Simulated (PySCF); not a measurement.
C3H9NOSi2.
Bonds: N1–C2, C2–O3 (double), C2–C4, C4–Si5, Si5–C6, C6–Si7, C4–Si7. Hydrogens: H8, H9 on N1; H10 on C4; H11, H12 on Si5; H13, H14 on C6; H15, H16 on Si7.

Method: PySCF, PBE0-D3(BJ)/def2-SVP geometry optimisation, gas phase; density fitting, grid level 1; the optimiser is geomeTRIC in internal coordinates, started from a GFN2-xTB structure with every atom displaced at random (about 0.01 Å).

The end geometry, which sets the zero of energy:
```
atom  x, y, z in Å
N1      2.6711   -0.5271    0.1855
C2      1.4091   -0.3716   -0.2860
O3      1.1304   -0.5667   -1.4629
C4      0.3623    0.0545    0.6918
Si5    -1.2164   -1.0140    0.4077
C6     -1.9323    0.2583   -0.7992
Si7    -0.6684    1.4805   -0.0960
H8      2.9096   -0.3748    1.1530
H9      3.3891   -0.8177   -0.4649
H10     0.7098    0.1880    1.7252
H11    -0.9597   -2.3964   -0.0901
H12    -2.0071   -1.0779    1.6765
H13    -3.0013    0.5040   -0.7485
H14    -1.6509   -0.0120   -1.8292
H15     0.0856    2.3468   -1.0481
H16    -1.2586    2.3256    0.9887
```

**Question.** These geometries come from the run, each turned onto the end geometry. Order them by energy, lowest first.
A.
```
atom  x, y, z in Å
N1      2.7231   -0.5125    0.3497
C2      1.5121   -0.4077   -0.2535
O3      1.3433   -0.6393   -1.4417
C4      0.3645    0.0119    0.6206
Si5    -1.2242   -1.0436    0.3020
C6     -2.1006    0.3285   -0.6756
Si7    -0.6385    1.4431   -0.1933
H8      2.8763   -0.2413    1.3049
H9      3.5306   -0.7295   -0.2368
H10     0.6306    0.1390    1.6796
H11    -0.9328   -2.3007   -0.4416
H12    -1.9192   -1.3492    1.5895
H13    -3.0962    0.6290   -0.3225
H14    -2.1755    0.1281   -1.7567
H15     0.1060    2.0589   -1.3263
H16    -1.0272    2.4849    0.8055
```
B.
```
atom  x, y, z in Å
N1      2.6843   -0.5290    0.2413
C2      1.4320   -0.3789   -0.2539
O3      1.1749   -0.5860   -1.4347
C4      0.3597    0.0509    0.6913
Si5    -1.2023   -1.0318    0.3613
C6     -1.9852    0.2784   -0.7632
Si7    -0.6485    1.4693   -0.1413
H8      2.9088   -0.3391    1.2053
H9      3.4198   -0.8027   -0.3980
H10     0.6669    0.2038    1.7347
H11    -0.9025   -2.3677   -0.2275
H12    -1.9831   -1.2084    1.6260
H13    -3.0290    0.5509   -0.5553
H14    -1.8652    0.0408   -1.8308
H15     0.1177    2.2479   -1.1559
H16    -1.1760    2.4010    0.9046
```
C.
```
atom  x, y, z in Å
N1      2.6948   -0.5261    0.2746
C2      1.4521   -0.3871   -0.2490
O3      1.2247   -0.6052   -1.4329
C4      0.3576    0.0419    0.6720
Si5    -1.2043   -1.0395    0.3402
C6     -2.0185    0.2923   -0.7373
Si7    -0.6448    1.4646   -0.1601
H8      2.9046   -0.3092    1.2360
H9      3.4466   -0.7872   -0.3513
H10     0.6447    0.1948    1.7215
H11    -0.9078   -2.3527   -0.2981
H12    -1.9600   -1.2609    1.6130
H13    -3.0475    0.5736   -0.4742
H14    -1.9587    0.0684   -1.8129
H15     0.1138    2.1988   -1.2125
H16    -1.1249    2.4329    0.8749
```
D.
```
atom  x, y, z in Å
N1      2.7047   -0.5187    0.3247
C2      1.4793   -0.4001   -0.2503
O3      1.2920   -0.6313   -1.4362
C4      0.3532    0.0246    0.6353
Si5    -1.2091   -1.0548    0.3105
C6     -2.0596    0.3141   -0.6914
Si7    -0.6353    1.4608   -0.1883
H8      2.8763   -0.2553    1.2829
H9      3.4859   -0.7562   -0.2706
H10     0.6147    0.1677    1.6937
H11    -0.9215   -2.3292   -0.4055
H12    -1.9200   -1.3406    1.5959
H13    -3.0630    0.6086   -0.3514
H14    -2.0894    0.1087   -1.7721
H15     0.1072    2.1195   -1.3000
H16    -1.0432    2.4817    0.8265
```
E.
```
atom  x, y, z in Å
N1      2.6690   -0.5311    0.1963
C2      1.4056   -0.3679   -0.2642
O3      1.1151   -0.5605   -1.4406
C4      0.3620    0.0616    0.7128
Si5    -1.2030   -1.0199    0.3920
C6     -1.9373    0.2596   -0.7973
Si7    -0.6562    1.4762   -0.1136
H8      2.9161   -0.3795    1.1618
H9      3.3811   -0.8213   -0.4610
H10     0.7004    0.2094    1.7468
H11    -0.9060   -2.3860   -0.1260
H12    -2.0146   -1.1288    1.6449
H13    -2.9979    0.5179   -0.6736
H14    -1.7290    0.0018   -1.8465
H15     0.1157    2.3161   -1.0741
H16    -1.2487    2.3519    0.9460
```

**Answer.** E (0.004 eV), B (0.011 eV), C (0.019 eV), D (0.034 eV), A (0.059 eV).

In the order of the answer:

```json
{"step": "9", "E above end (eV)": "0.004", "largest force (eV/Å)": "0.08", "rms force component (eV/Å)": "0.022", "rms distance from end (Å)": "0.043", "rms bond change (Å)": "0.001", "bond most changed (Å)": "C2=O3 +0.002"}
{"step": "8", "E above end (eV)": "0.011", "largest force (eV/Å)": "0.09", "rms force component (eV/Å)": "0.024", "rms distance from end (Å)": "0.113", "rms bond change (Å)": "0.001", "bond most changed (Å)": "C2–C4 -0.002"}
{"step": "7", "E above end (eV)": "0.019", "largest force (eV/Å)": "0.09", "rms force component (eV/Å)": "0.026", "rms distance from end (Å)": "0.166", "rms bond change (Å)": "0.001", "bond most changed (Å)": "Si5–C6 +0.003"}
{"step": "4", "E above end (eV)": "0.034", "largest force (eV/Å)": "0.08", "rms force component (eV/Å)": "0.026", "rms distance from end (Å)": "0.249", "rms bond change (Å)": "0.002", "bond most changed (Å)": "Si5–C6 +0.004"}
{"step": "1", "E above end (eV)": "0.059", "largest force (eV/Å)": "0.66", "rms force component (eV/Å)": "0.147", "rms distance from end (Å)": "0.286", "rms bond change (Å)": "0.004", "bond most changed (Å)": "N1–H9 +0.010"}
```

The cost below is that of the whole optimisation. The run took 88 s wall on one thread, AMD EPYC 9R45 (x86_64), shared host, and the process peaked at 0.63 GiB of memory.
